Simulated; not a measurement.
All-electron atom: U4+ in [Rn] 5f2.

All-electron calculation, Dirac Kohn-Sham, RPBE, spin-unpolarised, spherical densities, finite nucleus; open shells fill j = l - 1/2 first; Fermi nuclear charge, rms radius 5.8571 fm. Program: a radial shooting solver on a logarithmic mesh with Libxc functionals.

Energy parts (hartree):
total: -28063.0764
kinetic: 34315.5702
electron-nucleus: -72247.2025
Hartree: 10346.4665
exchange-correlation: -477.9106

Orbitals (lengths in bohr, moments of r in powers of bohr; r(90%) holds 90 % of the orbital's charge):
orbital,occ.,eigenvalue (hartree),<r^2>,r(90%),<r>,<r^4>
1s1/2,2,-4251.419,0.0002621,0.0253,0.01366,1.963e-07
2s1/2,2,-795.2252,0.003860,0.0895,0.05655,0.00002664
2p1/2,2,-767.6385,0.002657,0.0775,0.04577,0.00001521
2p3/2,4,-627.0217,0.003822,0.0910,0.05599,0.00002872
3s1/2,2,-201.8052,0.02496,0.217,0.1472,0.0009471
3p1/2,2,-189.0847,0.02241,0.209,0.1382,0.0008021
3p3/2,4,-156.6875,0.02853,0.235,0.1566,0.001275
3d3/2,4,-136.2540,0.02141,0.210,0.1351,0.0008071
3d5/2,6,-129.6785,0.02304,0.217,0.1405,0.0009216
4s1/2,2,-52.46844,0.1158,0.459,0.3201,0.01923
4p1/2,2,-46.70204,0.1155,0.462,0.3183,0.01957
4p3/2,4,-38.25646,0.1430,0.513,0.3548,0.02982
4d3/2,4,-28.99571,0.1425,0.521,0.3516,0.03134
4d5/2,6,-27.44158,0.1513,0.536,0.3625,0.03523
4f5/2,6,-15.27593,0.1452,0.546,0.3520,0.03772
4f7/2,8,-14.87103,0.1495,0.554,0.3574,0.03993
5s1/2,2,-12.73680,0.4986,0.943,0.6679,0.3485
5p1/2,2,-10.49368,0.5416,0.988,0.6946,0.4185
5p3/2,4,-8.49551,0.6704,1.10,0.7730,0.6416
5d3/2,4,-5.19084,0.8493,1.26,0.8651,1.086
5d5/2,6,-4.89264,0.9042,1.30,0.8926,1.233
6s1/2,2,-3.07234,2.330,2.04,1.447,7.648
6p1/2,2,-2.39977,2.833,2.27,1.593,11.52
6p3/2,4,-2.03752,3.554,2.54,1.785,18.09
5f5/2,2,-1.46720,2.066,2.07,1.318,7.930
5f7/2,0,-1.43148,2.150,2.11,1.344,8.592
6d3/2,0,-1.21778,6.034,3.36,2.317,53.90
6d5/2,0,-1.17983,6.399,3.46,2.387,60.37
7s1/2,0,-1.11588,10.40,4.26,3.068,146.7
7p1/2,0,-0.92358,12.95,4.76,3.423,228.1
7p3/2,0,-0.83942,15.21,5.15,3.707,313.7

The highest occupied level is 5f5/2 at -39.924 eV. Summed over all electrons, <r^2> = 47.30 bohr^2, which gives a Langevin (diamagnetic) susceptibility term of -37.5 x 10^-6 cm^3/mol. The density falls to 0.001 e/bohr^3 at r = 3.44 bohr. The electron density at the nucleus is 6.14e+06 e/bohr^3. For comparison, the ionisation energy in NIST's Atomic Spectra Database is 46 eV (theoretical). In exact Kohn-Sham theory the highest level is minus the ionisation energy, but local and semilocal functionals leave it too shallow, through self-interaction and a potential that decays too fast; potentials with the right tail come closer.

Beside tabulated values, note that spin-unpolarised runs miss the spin-polarisation part of the exchange energy of open shells.

The run behind this took 0.28 s of wall time on one thread (processor not recorded).
